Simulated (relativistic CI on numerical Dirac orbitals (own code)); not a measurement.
## Forbidden transitions in Db85+

Method of calculation: Dirac-Coulomb-Breit CI, separate exchange-only KLI orbitals for each configuration, a model potential for QED, unscaled Slater integrals (own radial code, finite nucleus).

Configuration list (outside the closed core [Ne]): 3s2 3p6 3d2, 3s2 3p5 3d3, 3s 3p6 3d3, 3s2 3p6 3d 4s, 3s2 3p6 3d 4p, 3s2 3p6 3d 4d, 3s2 3p5 3d2 4s, 3s2 3p6 3d 4f, 3s2 3p5 3d2 4p, 3s2 3p6 4s2, 3s2 3p5 3d2 4d, 3s2 3p6 4s 4p, 3s 3p6 3d2 4s, 3s2 3p6 3d 5s, 3s2 3p6 3d 5p, 3s2 3p6 4p 4d, 3s2 3p6 3d 5d, 3s 3p6 3d2 4p, 3s2 3p6 3d 5f, 3s2 3p6 3d 5g, 3s2 3p6 3d 6p, 3s2 3p6 3d 6f, 3p6 3d4, 3p5 3d5, 3p5 3d4 4s, 3s2 3p6 4s 4d, 3s2 3p5 4s2 4d, 3s2 3p6 4p2, 3s2 3p5 4s 4p2, 3p6 3d3 4s, 3p5 3d3 4s2, 3s 3p6 3d 4s2, 3s 3p6 4s2 4p, 3s 3p6 4s2 4d. Double excitations out of closed p, d and f shells are left out; levels of such configurations are missing from the list, as are those of other unlisted configurations, and high levels can miss mixing partners. These lack a partner that the ground configuration has and come out too high: 3s2 3p5 3d2 4p, 3s2 3p5 3d2 4d.

| λ vac (nm) | Lower | Upper | Type | A (s⁻¹) | gf | Branching (%) |
| --- | --- | --- | --- | --- | --- | --- |
| 0.61466 | 3s2 3p5 3d3 3H°_6 [70] | 3s2 3p5 3d3 3G°_5 [129] | M1 | 3.89e+10 | 2.42e-03 | 42.3 |
| 0.61502 | 3s2 3p5 3d3 3D°_3 [73] | 3s2 3p5 3d3 3D°_2 [134] | M1 | 2.93e+10 | 8.30e-04 | 34.3 |
| 0.61611 | 3s2 3p5 3d3 3P°_0 [72] | 3s2 3p5 3d3 3P°_1 [132] | M1 | 1.10e+10 | 1.87e-04 | 5.3 |
| 0.61645 | 3s2 3p5 3d3 3I°_7 [40] | 3s2 3p5 3d3 3I°_6 [105] | E2 | 1.73e+09 | 1.28e-04 | 2.3 |
| 0.61645 | 3s2 3p5 3d3 3I°_7 [40] | 3s2 3p5 3d3 3I°_6 [105] | M1 | 3.77e+10 | 2.79e-03 | 50.1 |
| 0.61810 | 3s2 3p5 3d3 5G°_6 [38] | 3s2 3p5 3d3 3G°_5 [100] | M1 | 3.06e+10 | 1.93e-03 | 36.1 |
| 0.61852 | 3s2 3p5 3d3 3H°_6 [70] | 3s2 3p5 3d3 3F°_4 [128] | E2 | 5.79e+09 | 2.99e-04 | 4.5 |
| 0.61954 | 3s2 3p5 3d3 5G°_5 [37] | 3s2 3p5 3d3 5G°_4 [98] | M1 | 1.61e+10 | 8.33e-04 | 8.7 |
| 0.61973 | 3s2 3p5 3d3 3G°_5 [71] | 3s2 3p5 3d3 3G°_5 [129] | E2 | 2.79e+09 | 1.77e-04 | 3.0 |
| 0.61973 | 3s2 3p5 3d3 3G°_5 [71] | 3s2 3p5 3d3 3G°_5 [129] | M1 | 1.97e+10 | 1.25e-03 | 21.4 |
| 0.61989 | 3s2 3p5 3d3 1G°_4 [51] | 3s2 3p5 3d3 3G°_3 [110] | M1 | 2.40e+10 | 9.66e-04 | 3.3 |
| 0.62054 | 3s2 3p5 3d3 3G°_3 [42] | 3s2 3p5 3d3 3P°_2 [101] | M1 | 6.44e+09 | 1.86e-04 | 2.3 |
| 0.62228 | 3s2 3p5 3d3 3G°_5 [41] | 3s2 3p5 3d3 3G°_5 [100] | E2 | 2.26e+09 | 1.45e-04 | 2.7 |
| 0.62228 | 3s2 3p5 3d3 3G°_5 [41] | 3s2 3p5 3d3 3G°_5 [100] | M1 | 8.92e+09 | 5.69e-04 | 10.5 |
| 0.62266 | 3s2 3p5 3d3 3P°_2 [74] | 3s2 3p5 3d3 3D°_2 [134] | M1 | 1.44e+10 | 4.18e-04 | 16.9 |
| 0.62292 | 3s2 3p5 3d3 3H°_6 [47] | 3s2 3p5 3d3 3I°_6 [105] | E2 | 2.63e+09 | 1.99e-04 | 3.5 |
| 0.62292 | 3s2 3p5 3d3 3H°_6 [47] | 3s2 3p5 3d3 3I°_6 [105] | M1 | 1.97e+10 | 1.49e-03 | 26.1 |
| 0.62365 | 3s2 3p5 3d3 3G°_5 [71] | 3s2 3p5 3d3 3F°_4 [128] | M1 | 1.59e+10 | 8.37e-04 | 12.5 |
| 0.62421 | 3s2 3p5 3d3 3P°_2 [74] | 3s2 3p5 3d3 3P°_1 [132] | M1 | 2.38e+10 | 4.17e-04 | 11.5 |
| 0.62519 | 3s2 3p5 3d3 3G°_5 [41] | 3s2 3p5 3d3 5G°_4 [98] | M1 | 1.39e+10 | 7.32e-04 | 7.5 |
| 0.62530 | 3s2 3p5 3d3 3D°_3 [73] | 3s2 3p5 3d3 3F°_4 [128] | M1 | 9.19e+09 | 4.85e-04 | 7.2 |
| 0.62576 | 3s2 3p5 3d3 3P°_2 [76] | 3s2 3p5 3d3 3P°_2 [138] | M1 | 2.24e+10 | 6.57e-04 | 9.7 |
| 0.62652 | 3s2 3p5 3d3 3D°_1 [52] | 3s2 3p5 3d3 3P°_0 [102] | M1 | 2.68e+10 | 1.58e-04 | 35.2 |
| 0.62735 | 3s2 3p5 3d3 3H°_6 [47] | 3s2 3p5 3d3 3G°_5 [100] | M1 | 3.37e+09 | 2.18e-04 | 4.0 |
| 0.62741 | 3s2 3p5 3d3 3F°_4 [48] | 3s2 3p5 3d3 3G°_5 [100] | M1 | 3.10e+09 | 2.01e-04 | 3.7 |
| 0.62990 | 3s2 3p5 3d3 3D°_3 [78] | 3s2 3p5 3d3 3P°_2 [138] | M1 | 1.14e+10 | 3.40e-04 | 5.0 |
| 0.63037 | 3s2 3p5 3d3 3F°_4 [48] | 3s2 3p5 3d3 5G°_4 [98] | M1 | 6.19e+09 | 3.32e-04 | 3.4 |
| 0.63282 | 3s2 3p5 3d3 3G°_3 [55] | 3s2 3p5 3d3 3P°_2 [101] | M1 | 1.05e+10 | 3.16e-04 | 3.8 |
| 0.63528 | 3s2 3p5 3d3 1H°_5 [57] | 3s2 3p5 3d3 3I°_6 [105] | E2 | 2.37e+09 | 1.86e-04 | 3.1 |
| 0.63528 | 3s2 3p5 3d3 1H°_5 [57] | 3s2 3p5 3d3 3I°_6 [105] | M1 | 6.32e+09 | 4.97e-04 | 8.4 |
| 0.63770 | 3s2 3p5 3d3 3F°_4 [77] | 3s2 3p5 3d3 3G°_5 [129] | M1 | 6.48e+09 | 4.34e-04 | 7.0 |
| 0.63787 | 3s2 3p5 3d3 1D°_2 [58] | 3s2 3p5 3d3 3P°_2 [101] | M1 | 1.55e+10 | 4.73e-04 | 5.6 |
| 0.63800 | 3s2 3p5 3d3 3D°_3 [79] | 3s2 3p5 3d3 3D°_2 [134] | M1 | 1.05e+10 | 3.20e-04 | 12.3 |
| 0.63989 | 3s2 3p5 3d3 1H°_5 [57] | 3s2 3p5 3d3 3G°_5 [100] | M1 | 8.24e+09 | 5.57e-04 | 9.7 |
| 0.64047 | 3s2 3p5 3d3 3F°_4 [56] | 3s2 3p5 3d3 5G°_4 [98] | M1 | 4.98e+09 | 2.76e-04 | 2.7 |
| 0.64100 | 3s2 3p5 3d3 1P°_1 [80] | 3s2 3p5 3d3 3P°_1 [132] | M1 | 2.20e+10 | 4.06e-04 | 10.6 |
| 0.64185 | 3s2 3p5 3d3 3F°_4 [77] | 3s2 3p5 3d3 3F°_4 [128] | M1 | 2.17e+10 | 1.21e-03 | 17.0 |
| 0.64331 | 3s2 3p5 3d3 1P°_1 [81] | 3s2 3p5 3d3 3P°_2 [138] | M1 | 1.59e+10 | 4.95e-04 | 6.9 |
| 0.64379 | 3s2 3p5 3d3 3D°_3 [78] | 3s2 3p5 3d3 3F°_4 [128] | M1 | 7.34e+09 | 4.10e-04 | 5.8 |
| 0.64578 | 3s2 3p5 3d3 3S°_1 [63] | 3s2 3p5 3d3 3P°_2 [101] | M1 | 1.04e+10 | 3.25e-04 | 3.8 |
| 0.64907 | 3s2 3p5 3d3 1G°_4 [65] | 3s2 3p5 3d3 3G°_5 [100] | M1 | 5.82e+09 | 4.04e-04 | 6.9 |
| 0.64907 | 3s2 3p5 3d3 3D°_3 [79] | 3s2 3p5 3d3 3F°_4 [128] | M1 | 8.47e+09 | 4.82e-04 | 6.6 |
| 0.64979 | 3s2 3p5 3d3 3F°_3 [62] | 3s2 3p5 3d3 5G°_4 [98] | M1 | 6.92e+09 | 3.94e-04 | 3.8 |
| 3.1696 | 3s2 3p6 3d2 3F_3 [3] | 3s2 3p6 3d2 3F_4 [11] | M1 | 4.75e+08 | 6.44e-04 | 75.6 |
| 3.2712 | 3s2 3p6 3d2 3F_2 [1] | 3s2 3p6 3d2 3F_3 [3] | M1 | 4.92e+08 | 5.52e-04 | 100.0 |

Terms are leading LS components. Brackets give the number of a level in order of energy, since labels repeat. The list gives strong lines, with weight on those to low levels, among the lowest 400 of 2019 levels, so that lines to higher ones, which can be the strongest, are missing. Levels whose partners in the same complex of configurations lie outside the list can be far off, and so can their lines. Rates are taken at the computed energies, electric ones in the length gauge.

At this charge energies of transitions that change n are usually good to better than 1 %, and those within a shell (Δn = 0) to a few per cent.

LS names give the leading component of a level, which can be under half, so a name can repeat, a term be missing and a line seem to break the LS rules.

Cost: the calculation behind this took 4.2 s on one thread of Arm Neoverse V1. The host was shared with other jobs, which can slow a run.
